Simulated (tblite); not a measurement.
Record of a relaxation.

Species: C5H6AlBrO2.
SMILES with atom numbers: `[CH2:1]=[CH:2][C:3]1=[O+:4][AlH2-:5][O:6][C:7]([Br:8])=[CH:9]1` (hydrogens: H10, H11 on C1; H12 on C2; H13, H14 on Al5; H15 on C9)
Bond orders are those of one Lewis drawing.

Computed with GFN2-xTB (tblite), gas phase: L-BFGS steps from a force-field or distance-geometry start until the largest atomic force falls under 0.01 eV/Å. 7 of its 40 geometries are shown.

Step 0: E = -737.2473 eV, largest atomic force 4.508 eV/Å
```
atom  x, y, z in Å  |  force x, y, z in eV/Å
C1      2.808   -0.494    0.172   -0.885   0.288  -0.095
C2      1.869    0.439   -0.085    0.328  -0.693   0.285
C3      0.435    0.140   -0.026   -1.111   1.699  -0.558
O4      0.046   -1.027    0.248   -0.645   0.338  -0.054
Al5    -1.722   -1.553    0.360   -1.188  -0.832   0.103
O6     -2.582    0.022   -0.058    2.900   3.362  -0.780
C7     -1.860    1.194   -0.337   -2.168  -3.701   0.917
Br8    -2.859    2.767   -0.740    0.127  -0.651   0.151
C9     -0.510    1.265   -0.326    1.833  -0.708   0.238
H10     2.527   -1.511    0.426    0.124   0.234  -0.069
H11     3.846   -0.231    0.126    0.165  -0.115   0.027
H12     2.199    1.434   -0.317   -0.242   0.250  -0.100
H13    -2.043   -2.659   -0.741    0.357   0.514   0.103
H14    -2.082   -2.016    1.833    0.352   0.406  -0.260
H15    -0.077    2.239   -0.557    0.053  -0.390   0.092
```

Step 6: E = -738.0469 eV, largest atomic force 0.366 eV/Å
```
atom  x, y, z in Å  |  force x, y, z in eV/Å
C1      2.774   -0.485    0.170    0.037  -0.092   0.028
C2      1.849    0.438   -0.077    0.022  -0.109   0.003
C3      0.407    0.192   -0.045   -0.232   0.072   0.012
O4     -0.100   -0.954    0.231    0.349  -0.106   0.026
Al5    -1.742   -1.638    0.376   -0.001   0.135  -0.024
O6     -2.458    0.050   -0.062    0.222   0.097  -0.009
C7     -1.814    1.093   -0.307   -0.077  -0.222   0.041
Br8    -2.840    2.676   -0.718   -0.052  -0.177   0.046
C9     -0.443    1.265   -0.325   -0.095   0.197  -0.053
H10     2.526   -1.501    0.421   -0.138  -0.059   0.008
H11     3.824   -0.250    0.130    0.019   0.026  -0.002
H12     2.156    1.445   -0.324   -0.144   0.002  -0.001
H13    -2.026   -2.603   -0.765   -0.032  -0.040  -0.237
H14    -2.066   -1.954    1.830   -0.035   0.084   0.208
H15    -0.052    2.234   -0.556    0.156   0.193  -0.047
```

Step 13: E = -738.0848 eV, largest atomic force 0.148 eV/Å
```
atom  x, y, z in Å  |  force x, y, z in eV/Å
C1      2.760   -0.497    0.173    0.037  -0.025   0.010
C2      1.845    0.433   -0.077    0.023   0.029  -0.014
C3      0.407    0.199   -0.045   -0.084  -0.022   0.015
O4     -0.063   -0.959    0.233   -0.066  -0.064   0.011
Al5    -1.732   -1.640    0.375    0.101   0.108  -0.011
O6     -2.405    0.031   -0.054    0.004   0.012  -0.005
C7     -1.796    1.091   -0.306   -0.095  -0.106   0.031
Br8    -2.886    2.624   -0.706   -0.026  -0.054   0.012
C9     -0.431    1.285   -0.329   -0.044  -0.004  -0.008
H10     2.488   -1.510    0.422   -0.048   0.009  -0.004
H11     3.809   -0.261    0.133    0.039  -0.059   0.016
H12     2.126    1.444   -0.325    0.107   0.074  -0.015
H13    -2.028   -2.577   -0.812    0.006   0.042   0.020
H14    -2.069   -1.908    1.857    0.007   0.029  -0.050
H15    -0.029    2.254   -0.562    0.039   0.031  -0.008
```

Step 20: E = -738.0933 eV, largest atomic force 0.079 eV/Å
```
atom  x, y, z in Å  |  force x, y, z in eV/Å
C1      2.755   -0.501    0.174   -0.002  -0.027   0.005
C2      1.852    0.443   -0.080    0.033   0.016   0.001
C3      0.411    0.208   -0.047    0.012  -0.006  -0.003
O4     -0.048   -0.956    0.233   -0.020  -0.005   0.001
Al5    -1.709   -1.630    0.374    0.016   0.001   0.005
O6     -2.404    0.016   -0.050    0.024   0.017  -0.004
C7     -1.804    1.079   -0.303   -0.005  -0.020   0.003
Br8    -2.921    2.587   -0.698    0.002   0.024  -0.005
C9     -0.438    1.285   -0.329    0.013  -0.004   0.002
H10     2.454   -1.506    0.420   -0.025  -0.017   0.004
H11     3.811   -0.294    0.142   -0.019  -0.019   0.004
H12     2.152    1.450   -0.326    0.026   0.040  -0.010
H13    -2.024   -2.546   -0.818    0.006  -0.029  -0.027
H14    -2.066   -1.877    1.847    0.004  -0.015   0.035
H15    -0.026    2.251   -0.562   -0.065   0.043  -0.012
```

Step 26: E = -738.0960 eV, largest atomic force 0.045 eV/Å
```
atom  x, y, z in Å  |  force x, y, z in eV/Å
C1      2.749   -0.507    0.175   -0.013  -0.002   0.000
C2      1.861    0.450   -0.081   -0.001  -0.012   0.004
C3      0.416    0.218   -0.050    0.022   0.015  -0.008
O4     -0.042   -0.947    0.231    0.011   0.023  -0.002
Al5    -1.697   -1.633    0.375    0.000  -0.013  -0.001
O6     -2.403    0.010   -0.048    0.015   0.002   0.001
C7     -1.805    1.073   -0.301   -0.018   0.022  -0.007
Br8    -2.925    2.582   -0.696   -0.003   0.003  -0.001
C9     -0.441    1.289   -0.331    0.002   0.004   0.002
H10     2.430   -1.509    0.420   -0.008   0.027  -0.007
H11     3.809   -0.320    0.148   -0.040  -0.015   0.003
H12     2.173    1.456   -0.327   -0.022  -0.038   0.010
H13    -2.017   -2.545   -0.825    0.021  -0.002   0.031
H14    -2.060   -1.874    1.853    0.021  -0.017  -0.023
H15    -0.053    2.265   -0.566    0.014   0.004  -0.002
```

Step 32: E = -738.0975 eV, largest atomic force 0.045 eV/Å
```
atom  x, y, z in Å  |  force x, y, z in eV/Å
C1      2.736   -0.516    0.177   -0.008   0.012  -0.001
C2      1.862    0.453   -0.082   -0.025   0.014  -0.013
C3      0.418    0.231   -0.054   -0.039  -0.007   0.021
O4     -0.038   -0.934    0.229   -0.009  -0.019  -0.001
Al5    -1.683   -1.633    0.376   -0.018  -0.002   0.001
O6     -2.396    0.010   -0.047   -0.018   0.005  -0.004
C7     -1.806    1.076   -0.302    0.028   0.015   0.003
Br8    -2.933    2.580   -0.696   -0.007  -0.003   0.000
C9     -0.442    1.300   -0.333   -0.006   0.012  -0.014
H10     2.401   -1.510    0.420   -0.019  -0.029   0.005
H11     3.797   -0.344    0.154    0.042  -0.002   0.002
H12     2.180    1.455   -0.326    0.026   0.030  -0.006
H13    -1.998   -2.552   -0.816    0.016  -0.014  -0.015
H14    -2.042   -1.886    1.849    0.015  -0.005   0.018
H15    -0.060    2.277   -0.570    0.021  -0.009   0.003
```

Step 39: E = -738.0983 eV, largest atomic force 0.009 eV/Å
```
atom  x, y, z in Å  |  force x, y, z in eV/Å
C1      2.729   -0.518    0.177    0.001  -0.002   0.000
C2      1.860    0.456   -0.083   -0.003  -0.002   0.002
C3      0.416    0.235   -0.053   -0.003  -0.002  -0.003
O4     -0.040   -0.930    0.228   -0.002   0.000   0.001
Al5    -1.685   -1.633    0.376    0.003   0.008  -0.001
O6     -2.396    0.013   -0.048   -0.004  -0.002   0.001
C7     -1.806    1.081   -0.303    0.003  -0.004  -0.001
Br8    -2.939    2.582   -0.697    0.002   0.004  -0.001
C9     -0.443    1.305   -0.335   -0.001  -0.001   0.003
H10     2.385   -1.510    0.419   -0.004  -0.004   0.001
H11     3.793   -0.355    0.157    0.006   0.003  -0.001
H12     2.186    1.457   -0.327   -0.006   0.000   0.000
H13    -1.983   -2.560   -0.815    0.006   0.003  -0.003
H14    -2.028   -1.894    1.852    0.006   0.004   0.001
H15    -0.055    2.280   -0.571   -0.004  -0.003   0.000
```

**Question.** Summarise the path.

**Answer.** The energy falls by 82.11 kJ/mol from step 0 to step 39; nine tenths of that is first reached at step 5. It falls at every step. The largest force goes from 4.508 to 0.009 eV/Å. Among the bonds O6–C7 changes most, from 1.404 to 1.246 Å; the atoms move by 0.122 Å rms after alignment.

**Question.** Follow the three bonds and two angles with the largest change from start to end.

**Answer.** 
| step | E above end (kJ/mol) | largest force (eV/Å) | O6–C7 (Å) | C3–C9 (Å) | Al5–H13 (Å) | H13–Al5–H14 (°) | O4–Al5–O6 (°) |
| --- | --- | --- | --- | --- | --- | --- | --- |
| 0 | 82.11 | 4.508 | 1.404 | 1.499 | 1.593 | 113.2 | 100.9 |
| 2 | 24.69 | 1.979 | 1.225 | 1.412 | 1.555 | 116.5 | 95.6 |
| 3 | 16.93 | 0.994 | 1.242 | 1.402 | 1.541 | 118.0 | 94.2 |
| 5 | 7.43 | 0.611 | 1.251 | 1.395 | 1.516 | 121.9 | 90.3 |
| 7 | 3.98 | 0.397 | 1.246 | 1.398 | 1.528 | 123.3 | 89.1 |
| 8 | 3.05 | 0.320 | 1.245 | 1.399 | 1.538 | 123.8 | 89.1 |
| 10 | 2.14 | 0.187 | 1.248 | 1.401 | 1.544 | 124.9 | 88.9 |
| 12 | 1.56 | 0.151 | 1.249 | 1.401 | 1.542 | 126.0 | 88.7 |
| 14 | 1.10 | 0.101 | 1.247 | 1.402 | 1.541 | 126.5 | 88.9 |
| 15 | 0.95 | 0.110 | 1.246 | 1.402 | 1.540 | 126.5 | 89.1 |
| 17 | 0.69 | 0.117 | 1.245 | 1.402 | 1.539 | 126.5 | 89.6 |
| 19 | 0.52 | 0.074 | 1.246 | 1.400 | 1.536 | 126.8 | 89.8 |
| 20 | 0.47 | 0.079 | 1.247 | 1.400 | 1.535 | 127.0 | 89.8 |
| 22 | 0.37 | 0.066 | 1.246 | 1.400 | 1.538 | 127.3 | 89.7 |
| 24 | 0.27 | 0.043 | 1.246 | 1.400 | 1.541 | 127.4 | 89.7 |
| 25 | 0.25 | 0.043 | 1.245 | 1.400 | 1.541 | 127.3 | 89.7 |
| 27 | 0.19 | 0.052 | 1.245 | 1.400 | 1.540 | 127.2 | 89.6 |
| 29 | 0.15 | 0.036 | 1.245 | 1.400 | 1.537 | 127.1 | 89.5 |
| 31 | 0.10 | 0.051 | 1.245 | 1.400 | 1.537 | 126.9 | 89.4 |
| 32 | 0.07 | 0.045 | 1.245 | 1.400 | 1.537 | 126.6 | 89.4 |
| 34 | 0.03 | 0.039 | 1.246 | 1.400 | 1.538 | 126.4 | 89.3 |
| 36 | 0.01 | 0.035 | 1.246 | 1.400 | 1.538 | 126.5 | 89.2 |
| 37 | 0.00 | 0.020 | 1.246 | 1.400 | 1.538 | 126.6 | 89.2 |
| 39 | 0.00 | 0.009 | 1.246 | 1.400 | 1.538 | 126.7 | 89.1 |

The cost below is that of the whole relaxation. The run took 0.28 s of wall time on one thread of an Arm Neoverse V2, on a shared host.
